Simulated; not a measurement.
Reactions of CH5AlBrN (`[NH2][AlH][CH2]Br`).

Computed with an electronic-structure code on PBE0-D4/def2-TZVP structures; ΔE is electronic, products minus reactants. CBS: MP2 limit from def2 TZ/QZ plus the TZ coupled-cluster correction, frozen cores. This one scheme is used for every species. For Br outer-core shells are correlated without core-valence functions, which leaves a few kJ/mol of doubt a bond. Scalar relativity is left out up to krypton. One conformer a species, not always the lowest. Close contacts that the SMILES don't draw, and that count in the energies: Br···Al 2.84 Å in `[NH2][AlH][CH2]Br`; Br···Al 2.72 Å in `[OH][AlH][CH2]Br`.

| reaction | HF/CBS(def2) (eV) | MP2/CBS(def2) (eV) | CCSD(T)/CBS(def2) (eV) |
| --- | --- | --- | --- |
| `[NH2][AlH][CH2]Br` + `N=C[SiH3]` → `N=C[SiH2]CBr` + `[NH2][AlH2]` | 0.09 | 0.04 | 0.06 |
| `[NH2][AlH][CH2]Br` + CH₃OH → `C[O][AlH][NH2]` + `CBr` | -1.53 | -1.35 | -1.32 |
| `[NH2][AlH][CH2]Br` + `C=N` → `C=[N][AlH][NH2]` + `CBr` | -0.83 | -0.68 | -0.63 |
| `[NH2][AlH][CH2]Br` + `BN` → `NBCBr` + `[NH2][AlH2]` | -0.11 | -0.10 | -0.10 |
| `[NH2][AlH][CH2]Br` + H₂ → `[NH2][AlH2]` + `CBr` | -0.46 | -0.08 | -0.14 |
| `[NH2][AlH][CH2]Br` + dimethylamine → `C[N](C)[AlH][NH2]` + `CBr` | -0.86 | -0.85 | -0.82 |
| `[NH2][AlH][CH2]Br` + `C[SiH2]Cl` → `[NH2][AlH][CH2][SiH2]Cl` + `CBr` | -0.10 | -0.15 | -0.14 |
| `[NH2][AlH][CH2]Br` + `C[SiH](F)[SiH2]O` → `[OH][AlH][CH2]Br` + `C[SiH](F)[SiH2]N` | -0.01 | -0.07 | -0.06 |

Largest T1 diagnostic: 0.013, for `C=[N][AlH][NH2]`.

Wall times of runs on species here (2 to 14 atoms): PBE0-D4/def2-TZVP relaxation (19 runs), 0.15 to 83 s each; PBE0-D4/def2-TZVP vibrational analysis (15 runs), 0.15 s to 11 min each. They ran on 2 to 4 threads of various Arm Neoverse and Intel Xeon processors (where recorded). Some hosts were shared, and the program was a development build.
